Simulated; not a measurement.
A set of 12 reactions (substitution), with CCSD(T)/CBS values in kJ/mol:

| reaction | ΔE |
| --- | --- |
| `CC(C)[SiH]` + `CO[SiH2]N` → `CN[SiH2]OC` + `CC[SiH]` | 38.2 |
| `[CH3][GaH][BH]CO` + `C[SeH]` → `C[Se]CO` + `[BH2][GaH][CH3]` | 43.2 |
| `CC(C)O[SiH](F)F` + CH₃OH → `COC(C)C` + `O[SiH](F)F` | -15.1 |
| `C[CH](C)[Sn][OH]` + `[F][GaH][SeH]` → `C[Se][GaH][F]` + `C[CH2][Sn][OH]` | 0.6 |
| `CCBr` + `CCCO` → `CCCOC` + `CBr` | 47.7 |
| `[CH3][AlH][SiH2]Cl` + `[NH2][Ge][OH]` → `C[O][Ge][NH2]` + `[AlH2][SiH2]Cl` | 98.2 |
| `C=CCC` + `[CH3][In]([OH])[Cl]` → `CC[O][In]([CH3])[Cl]` + `C=C` | 47.2 |
| `BO/C(F)=C/C` + NH₃ → `C/C=C(\N)F` + `BO` | -21.7 |
| `[CH3][AlH][C](=N)O` + `[F][Sn][SH]` → `C[S][Sn][F]` + `N=[C](O)[AlH2]` | 59.4 |
| `C[SiH](Cl)CF` + `CBN` → `CBNCF` + `C[SiH2]Cl` | 21.5 |
| `CCCCCCCCC` + `NBN` → `CCNBN` + `CCCCCCC` | 18.7 |
| `CCCCCCCCCCO` + `[NH2][AlH2]` → `OC[NH][AlH2]` + `CCCCCCCCC` | 20.7 |

Gas-phase electronic energies from the program, PBE0-D4/def2-TZVP geometries. CBS: MP2 limit from def2 TZ/QZ plus the TZ coupled-cluster correction, frozen cores. This one scheme is used for every species. Double bonds are as drawn, so ΔE can hold a change between cis and trans. Functionals use def2-TZVPP. B3LYP here is the variant with VWN-RPA as its local correlation; programs differ in this. def2 core potentials past Kr. For Br, Ga, Ge, In, Se, Sn outer-core shells are correlated without core-valence functions, which leaves a few kJ/mol of doubt a bond. Scalar relativity is left out up to krypton. Each species was taken in one conformer, which may not be the lowest. Close contacts that the SMILES don't draw, and that count in the energies: O···Ga 2.46 Å in `[CH3][GaH][BH]CO`.

Task: Give the mean, mean absolute and largest difference (level minus CCSD(T)/CBS, kJ/mol) for: r2SCAN-D4, B3LYP-D4, ωB97M-V, B2PLYP, r2SCAN, HF/def2-TZVPP, MP2/def2-TZVPP, CCSD/def2-TZVPP, CCSD(T)/def2-TZVPP, HF/def2-QZVPP, SCS-MP2/def2-QZVPP, HF/CBS(def2), MP2/CBS(def2), CCSD/CBS(def2). (An estimate is asked.)

Result: Computed: 
```tsv
level	mean	mean absolute	largest
r2SCAN-D4	-0.3	2.7	8.6
B3LYP-D4	-3.6	4.2	-7.9
ωB97M-V	0.2	2.0	5.8
B2PLYP	-3.4	3.4	-8.7
r2SCAN	-0.9	3.1	8.6
HF/def2-TZVPP	-7.8	9.0	-27.9
MP2/def2-TZVPP	0.9	2.8	8.0
CCSD/def2-TZVPP	-1.5	2.6	-6.9
CCSD(T)/def2-TZVPP	-1.2	1.8	-3.7
HF/def2-QZVPP	-7.8	9.1	-28.0
SCS-MP2/def2-QZVPP	-1.4	1.9	-3.7
HF/CBS(def2)	-7.8	9.2	-28.0
MP2/CBS(def2)	2.1	3.7	9.9
CCSD/CBS(def2)	-0.3	1.1	-5.0
```

The largest T1 diagnostic in the set is 0.016, for `[F][Sn][SH]` (customary mark 0.02).

CCSD(T)/CBS is a level of theory with its own doubt, and the functionals carry their triple-zeta basis error, so these figures describe this set and don't rank the functionals.

Wall-clock times of runs on species here (4 to 33 atoms): PBE0-D4/def2-TZVPP single point (47 runs), 0.46 to 13 s each on 2 to 10 threads, plus one NVIDIA H100 GPU for 7 of the runs; B97M-V/def2-TZVPP single point (35 runs), 1.2 to 20 s each on 2 to 10 threads, plus one NVIDIA H100 GPU for 2 of the runs; PBE0-D4/def2-TZVP relaxation (47 runs), 2.4 s to 7.7 min each on 2 to 10 threads, plus one NVIDIA H100 GPU for 9 of the runs; PBE0-D4/def2-TZVP vibrational analysis (33 runs), 7.5 s to 5.8 min each on 2 to 8 threads, plus one NVIDIA H100 GPU for one of the runs. They ran on various AMD EPYC, Arm Neoverse and Intel Xeon processors (where recorded). Some hosts and some GPUs were shared, so the times are rough. The program was a development build.
